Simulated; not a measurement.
CHF, SMILES `[CH]F` (charge 0, multiplicity 3).

Z-matrix (Å, degrees):
```
C
F 1 1.3048
H 1 1.0888 2 121.84
```
Charge 0, spin multiplicity 3 (the lowest triplet; the ground state of CHF is a singlet).

### Question
Give the CASSCF energy and the corrected energy for frozen-core fic-MRCISD+Q@CASSCF(2e,2o)/cc-pVTZ // PBE0-D3(BJ)/def2-TZVP.

### Answer

| Property | Result |
|---|---|
| CASSCF energy | -137.8169 Ha |
| corrected energy | -138.1989 Ha |
| weight of the reference | 0.927 |
